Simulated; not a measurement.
Molecule: C5H5I, net charge 0, singlet state. 
Structure (B3LYP-D3(BJ)/def2-TZVP minimum search):
```
C
C 1 1.3429
H 2 1.0793 1 126.48
C 2 1.4652 3 125.18 1 -180.00
C 4 1.3437 2 109.76 3 180.00
H 5 1.0793 4 126.96 2 -180.00
H 4 1.0807 5 126.26 6 0.00
C 1 1.5016 2 110.19 3 -180.00
H 8 1.0949 1 111.65 2 -120.50
H 8 1.0949 9 106.43 1 122.07
I 1 2.0820 2 127.04 3 0.00
```

Dipole moments at this geometry, in debye (magnitudes).

| level | program | dipole (D) |
|---|---|---|
| SVWN5/def2-TZVPD | unnamed code | 1.33 |
| PBE/def2-TZVPD | unnamed code | 1.33 |
| BLYP/def2-TZVPD | unnamed code | 1.30 |
| revPBE/def2-TZVPD | unnamed code | 1.34 |
| r2SCAN/def2-TZVPD | unnamed code | 1.42 |
| PBE0/def2-TZVPD | unnamed code | 1.42 |
| BHLYP/def2-TZVPD | unnamed code | 1.46 |
| r2SCANh/def2-TZVPD | unnamed code | 1.44 |
| r2SCAN0/def2-TZVPD | unnamed code | 1.47 |
| HSE06/def2-TZVPD | unnamed code | 1.42 |
| LC-wPBE/def2-TZVPD | unnamed code | 1.43 |
| wB97X-V/def2-TZVPD | unnamed code | 1.44 |
| CCSD(T)/def2-SVPD | unnamed code | 1.34 |
